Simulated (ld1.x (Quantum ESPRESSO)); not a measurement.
## PBE TM dataset for Au (Z = 79), scalar-relativistic all-electron reference.

ld1.x (Quantum ESPRESSO) 7.5 was run on this input:

```
&input
   title='Au', zed=79., rel=1, dft='PBE', iswitch=3,
   config='[Xe] 4f14 5d10 6s1 6p0',
   nld=3, rlderiv=3.30, eminld=-3.0, emaxld=5.0, deld=0.02
 /
 &inputp
   pseudotype=2, tm=.true., lloc=-1, rcloc=2.40,
   nlcc=.false.,
   file_pseudopw='Au.UPF', file_wfcaegen='ae.wfc', file_wfcncgen='nc.wfc', file_beta='beta', file_chi='chi'
 /
3
6S  1  0   1.00   0.00  2.30  2.30  0.0
6P  2  1   0.00   0.00  3.05  3.05  0.0
5D  3  2  10.00   0.00  2.30  2.30  0.0
 &test
   configts(1)='5d10 6s1 6p0'
 /
```

Command:

```bash
ld1.x < Au.in > Au.out
```

Output (shortened: banner, matrices, multipoles, cross overlaps and the repeated all-electron block are left out):

```
Program LD1 v.7.5
     --------------------------- All-electron run ----------------------------

     Au
     scalar relativistic calculation

     atomic number is 79.00
     dft =PBE   lsd =0 sic =0 latt =0  beta=0.20 tr2=1.0E-14
     Exchange-correlation= PBE
                           (   1   4   3   4   0   0   0)
     mesh =1279 r(mesh) = 100.03820 a.u. xmin = -7.00 dx = 0.01250
     1 Ry =  13.60569312 eV, c = 137.03599908

     n l     nl                  e(Ry)          e(Ha)          e(eV)
     1 0     1S 1( 2.00)     -5937.8510     -2968.9255    -80788.5789
     2 0     2S 1( 2.00)     -1047.6448      -523.8224    -14253.9334
     2 1     2P 1( 6.00)      -905.5357      -452.7678    -12320.4405
     3 0     3S 1( 2.00)      -247.2699      -123.6349     -3364.2783
     3 1     3P 1( 6.00)      -206.0597      -103.0298     -2803.5848
     4 0     4S 1( 2.00)       -53.6700       -26.8350      -730.2170
     4 1     4P 1( 6.00)       -40.1602       -20.0801      -546.4072
     3 2     3D 1(10.00)      -162.0868       -81.0434     -2205.3027
     5 0     5S 1( 2.00)        -7.9649        -3.9825      -108.3683
     5 1     5P 1( 6.00)        -4.3939        -2.1969       -59.7817
     4 2     4D 1(10.00)       -23.9531       -11.9765      -325.8979
     4 3     4F 1(14.00)        -5.9624        -2.9812       -81.1221
     5 2     5D 1(10.00)        -0.5054        -0.2527        -6.8769
     6 0     6S 1( 1.00)        -0.4235        -0.2117        -5.7619
     6 1     6P 1( 0.00)        -0.0566        -0.0283        -0.7702

     final scf error:  3.7E-15 reached in  36 iterations

     Etot =  -38023.750736 Ry,  -19011.875368 Ha, -517339.483893 eV

     Ekin =   42555.914499 Ry,   21277.957249 Ha,  579002.713236 eV
     Encl =  -94627.523971 Ry,  -47313.761986 Ha,-1287473.052139 eV
     Eh   =   14772.435361 Ry,    7386.217681 Ha,  200989.222207 eV
     Exc  =    -724.576625 Ry,    -362.288312 Ha,   -9858.367198 eV

     normalization and overlap integrals

     s(1S/1S) =  1.000000  <r> =   0.0169  <r2> =    0.0004  r(max) =   0.0104
     s(2S/2S) =  1.000000  <r> =   0.0711  <r2> =    0.0060  r(max) =   0.0604
     s(2P/2P) =  1.000000  <r> =   0.0642  <r2> =    0.0050  r(max) =   0.0501
     s(3S/3S) =  1.000000  <r> =   0.1838  <r2> =    0.0386  r(max) =   0.1704
     s(3P/3P) =  1.000000  <r> =   0.1851  <r2> =    0.0397  r(max) =   0.1683
     s(4S/4S) =  1.000000  <r> =   0.4070  <r2> =    0.1869  r(max) =   0.3841
     s(4P/4P) =  1.000000  <r> =   0.4335  <r2> =    0.2136  r(max) =   0.4038
     s(3D/3D) =  1.000000  <r> =   0.1677  <r2> =    0.0329  r(max) =   0.1378
     s(5S/5S) =  1.000000  <r> =   0.9270  <r2> =    0.9644  r(max) =   0.8441
     s(5P/5P) =  1.000000  <r> =   1.0731  <r2> =    1.3040  r(max) =   0.9565
     s(4D/4D) =  1.000000  <r> =   0.4584  <r2> =    0.2428  r(max) =   0.4088
     s(4F/4F) =  1.000000  <r> =   0.4987  <r2> =    0.3015  r(max) =   0.3746
     s(5D/5D) =  1.000000  <r> =   1.6193  <r2> =    3.1846  r(max) =   1.2129
     s(6S/6S) =  1.000000  <r> =   2.8675  <r2> =    9.5123  r(max) =   2.3234
     s(6P/6P) =  1.000000  <r> =   5.0740  <r2> =   31.4105  r(max) =   3.6439

     ------------------------ End of All-electron run ------------------------

     --------------------- Generating NC pseudopotential ---------------------

      Generating local potential from pseudized AE potential:
      Matching radius rcloc =   2.4000

      Local pseudo, rcloc= 2.412 Estimated cut-off energy=     4.34 Ry

      Wfc   6S  rcut= 2.295  Using Troullier-Martins method

      Wfc   6P  rcut= 3.021  Using Troullier-Martins method

      Wfc   5D  rcut= 2.295  Using Troullier-Martins method

     ------------------- End of pseudopotential generation -------------------

     Computing logarithmic derivative in   3.31787
     Computing logarithmic derivative in   3.31787
     Computing the partial wave expansion
     R is outside the sphere for l=    0 j= 0.00
     R is outside the sphere for l=    1 j= 0.00
     R is outside the sphere for l=    2 j= 0.00

     ---------------------- Testing the pseudopotential ----------------------

     Au
     scalar relativistic calculation

     atomic number is 79.00   valence charge is 11.00
     dft =PBE   lsd =0 sic =0 latt =0  beta=0.20 tr2=1.0E-14
     mesh =1279 r(mesh) = 100.03820 xmin = -7.00 dx = 0.01250

     n l     nl             e AE (Ry)        e PS (Ry)    De AE-PS (Ry)
     3 2     5D   1(10.00)       -0.50544       -0.50544        0.00000
     1 0     6S   1( 1.00)       -0.42349       -0.42350        0.00000
     2 1     6P   1( 0.00)       -0.05661       -0.05661       -0.00000

     eps = 1.7E-15  iter = 18

     Etot =  -38023.750736 Ry,  -19011.875368 Ha, -517339.483893 eV
     Etotps =   -66.223192 Ry,     -33.111596 Ha,    -901.012428 eV

     Ekin =      48.310485 Ry,      24.155243 Ha,     657.297635 eV
     Encl =    -146.154439 Ry,     -73.077219 Ha,   -1988.532444 eV
     Ehrt =      63.823423 Ry,      31.911712 Ha,     868.361911 eV
     Ecxc =     -10.360051 Ry,      -5.180025 Ha,    -140.955673 eV
     Epseu=     -21.842611 Ry,     -10.921305 Ha,    -297.183856 eV

     ---------------------- End of pseudopotential test ----------------------
```

Generation and configuration tests took about 2 s on one core of a shared server CPU.
